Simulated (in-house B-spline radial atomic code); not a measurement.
Ionisation energies along the 17-electron series, configuration [Ne] 3s2 3p5, as differences of self-consistent energies. Dirac energy differences include first-order Breit, QED and recoil terms. NIST's values go from ground level to ground level; the uncertainty of those that are theory runs from under 0.1 % in few-electron ions to several per cent in heavy many-electron ones. Computed with a radial B-spline atomic code at the basis-set limit: Dirac-Hartree-Fock, average of the configuration, finite nuclei.

For ions that NIST doesn't list, the configuration is carried over from the isoelectronic series.

| ion | configuration after | ionisation energy (eV) | IE/(q+1)² (eV) | Breit and QED recoil part (eV) | tabulated value (eV) | tabulated kind | computed minus tabulated (eV) |
| --- | --- | --- | --- | --- | --- | --- | --- |
| Pu77+ | [Ne] 3s2 3p4 | 10778.8 | 1.7717 | -19.187 | 10390 | tabulated theory | 389 |
| Am78+ | [Ne] 3s2 3p4 | 11064.1 | 1.7728 | -19.997 | 10650 | tabulated theory | 414 |
| Cm79+ | [Ne] 3s2 3p4 | ? | ? | ? | ? | tabulated theory | ? |
| Bk80+ | [Ne] 3s2 3p4 | 11648.8 | 1.7755 | -21.702 | 11190 | tabulated theory | 459 |
| Cf81+ | [Ne] 3s2 3p4 | 11948.3 | 1.777 | -22.6 | 11470 | tabulated theory | 478 |
| Es82+ | [Ne] 3s2 3p4 | 12252.7 | 1.7786 | -23.529 | 11740 | tabulated theory | 513 |
| Fm83+ | [Ne] 3s2 3p4 | 12562.0 | 1.7803 | -24.49 | 12020 | tabulated theory | 542 |
| Md84+ | [Ne] 3s2 3p4 | 12876.4 | 1.7822 | -25.485 | 12310 | tabulated theory | 566 |
| No85+ | [Ne] 3s2 3p4 | 13195.8 | 1.7842 | -26.516 | 12600 | tabulated theory | 596 |
| Lr86+ | [Ne] 3s2 3p4 | 13520.5 | 1.7863 | -27.582 | 12890 | tabulated theory | 631 |
| Rf87+ | [Ne] 3s2 3p4 | 13850.5 | 1.7885 | -28.687 | 13190 | tabulated theory | 661 |
| Db88+ | [Ne] 3s2 3p4 | 14185.9 | 1.7909 | -29.831 | 13500 | tabulated theory | 686 |
| Sg89+ | [Ne] 3s2 3p4 | 14526.8 | 1.7934 | -31.015 | 13800 | tabulated theory | 727 |
| Bh90+ | [Ne] 3s2 3p4 | 14873.4 | 1.7961 | -32.242 | 14100 | tabulated theory | 773 |
| Hs91+ | [Ne] 3s2 3p4 | ? | ? | ? | ? | tabulated theory | ? |
| Mt92+ | [Ne] 3s2 3p4 | 15583.9 | 1.8018 | -34.831 | 14700 | tabulated theory | 884 |
| Ds93+ | [Ne] 3s2 3p4 | 15948.1 | 1.8049 | -36.195 | 15000 | tabulated theory | 948 |
| Rg94+ | [Ne] 3s2 3p4 | 16318.5 | 1.8081 | -37.609 | - | - | - |
| Cn95+ | [Ne] 3s2 3p4 | 16695.3 | 1.8116 | -39.071 | - | - | - |
| Fl97+ | [Ne] 3s2 3p4 | ? | ? | ? | - | - | - |
| Mc98+ | [Ne] 3s2 3p4 | 17865.2 | 1.8228 | -43.762 | - | - | - |
| Lv99+ | [Ne] 3s2 3p4 | 18269.0 | 1.8269 | -45.43 | - | - | - |
| Ts100+ | [Ne] 3s2 3p4 | 18680.2 | 1.8312 | -47.153 | - | - | - |
| Og101+ | [Ne] 3s2 3p4 | 19098.9 | 1.8357 | -48.931 | - | - | - |

Task: Fill in the row of Cm79+.

Result: ionisation energy (eV): 11354.1; IE/(q+1)² (eV): 1.7741; Breit and QED recoil part (eV): -20.835; tabulated value (eV): 10920; computed minus tabulated (eV): 434.

Task: Fill in the row of Hs91+.

Result: ionisation energy (eV): 15225.7; IE/(q+1)² (eV): 1.7989; Breit and QED recoil part (eV): -33.514; tabulated value (eV): 14400; computed minus tabulated (eV): 826.

Task: Fill in the row of Fl97+.

Result: ionisation energy (eV): 17468.4; IE/(q+1)² (eV): 1.8189; Breit and QED recoil part (eV): -42.146.

Where a p, d or f electron is removed, the computed value is a mean over both j, so part of the spin-orbit splitting enters the gap to the tabulated one, beside averaging over terms, missing correlation and the tabulated value's own uncertainty.

Cost: 48 timed runs behind this needed 0.26 to 0.75 s of wall time each (median 0.41 s), on one thread (processor not recorded).
